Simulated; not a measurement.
Isomers of C2H6GeO2, relaxed with PBE0-D4/def2-TZVP; electronic energies, one conformer each and not always the lowest. Functionals use def2-TZVPP; CBS adds triple-zeta CCSD(T) − MP2 to the MP2 limit of def2-TZVPP and def2-QZVPP.

Outer-core shells of Ge are correlated without core-valence functions. Scalar relativity is left out up to krypton. Spin–orbit coupling is left out.

Q: Order them by energy at frozen-core CCSD(T)/CBS, lowest first. (Best estimate.)
A. `C[C@@H]1[O][Ge@@H]1[OH]`
B. `[GeH3][O]C1CO1`
C. `CC(=O)[O][GeH3]`

A: C (0.0 kcal/mol), A (23.9 kcal/mol), B (49.3 kcal/mol).

Q: How do B3LYP, B2PLYP, B3LYP-D4, r2SCAN-D4 place them (kcal/mol, against `CC(=O)[O][GeH3]`)? (Estimate.)

A: The calculation gave: 
```csv
isomer,B3LYP,B2PLYP,B3LYP-D4,r2SCAN-D4
`[GeH3][O]C1CO1`,50.9,51.1,51.1,50.0
`C[C@@H]1[O][Ge@@H]1[OH]`,29.9,28.2,29.7,27.5
```

B3LYP here is the variant with VWN-RPA as its local correlation; programs differ in this.

Wall times of runs on species here (11 atoms): PBE0-D4/def2-TZVPP single point (3 runs), 3.1 to 3.6 s each; CCSD(T)/def2-TZVPP single point (3 runs), 4.5 to 5 min each. They ran on 4 threads of Arm Neoverse V1 or Arm Neoverse V2. The hosts were shared, so the times are rough. The program was a development build.
